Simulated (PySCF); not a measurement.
C₃H₄BNO₂, SMILES O=C1CB(O)C=N1. Heavy atoms are numbered as in [O:1]=[C:2]1[CH2:3][B:4]([OH:5])[CH:6]=[N:7]1. Hydrogens are named by the atom that carries them.

Geometry: PBE0-D3(BJ)/def2-SVP. The structure was generated by enumeration, and PubChem lists no compound with its InChIKey, so it may never have been made. The values are those of a single conformer.

Method: M06-2X/def2-TZVP (PySCF).

Atomic charges (e), one atom of each kind:

```json
[
 {"atom": "O1", "IAO": "-0.39", "Mulliken": "-0.25", "Löwdin": "0.16", "meta-Löwdin": "-0.38"},
 {"atom": "C2", "IAO": "0.48", "Mulliken": "[?]", "Löwdin": "-0.36", "meta-Löwdin": "0.45"},
 {"atom": "C3 (CH2)", "IAO": "-0.50", "Mulliken": "-0.42", "Löwdin": "-0.16", "meta-Löwdin": "-0.40"},
 {"atom": "B4", "IAO": "0.40", "Mulliken": "[?]", "Löwdin": "-0.66", "meta-Löwdin": "0.33"},
 {"atom": "O5 (OH)", "IAO": "-0.51", "Mulliken": "[?]", "Löwdin": "0.23", "meta-Löwdin": "-0.48"},
 {"atom": "C6 (CH)", "IAO": "-0.10", "Mulliken": "[?]", "Löwdin": "-0.11", "meta-Löwdin": "-0.06"},
 {"atom": "N7", "IAO": "-0.27", "Mulliken": "-0.14", "Löwdin": "0.17", "meta-Löwdin": "-0.24"},
 {"atom": "H on C3", "IAO": "0.19", "Mulliken": "0.18", "Löwdin": "0.18", "meta-Löwdin": "0.15"},
 {"atom": "H on O5", "IAO": "0.38", "Mulliken": "[?]", "Löwdin": "0.22", "meta-Löwdin": "0.36"},
 {"atom": "H on C6", "IAO": "0.15", "Mulliken": "0.14", "Löwdin": "0.14", "meta-Löwdin": "0.12"}
]
```

Problem. Some entries are withheld; supply them. (An estimate is asked for; the answer gives what the named calculation found.)

Solution. 
- C2, Mulliken: 0.27
- B4, Mulliken: 0.22
- O5 (OH), Mulliken: -0.38
- C6 (CH), Mulliken: -0.14
- H on O5, Mulliken: 0.34

Computed Mayer and Wiberg (Löwdin basis) orders of the bonds:
```tsv
bond	Mayer	Wiberg
O1–C2	2.14	2.73
C2–C3	0.95	1.11
C3–B4	1.01	1.19
B4–O5	1.43	2.06
B4–C6	0.99	1.10
C2–N7	1.01	1.29
C6–N7	1.82	2.15
```
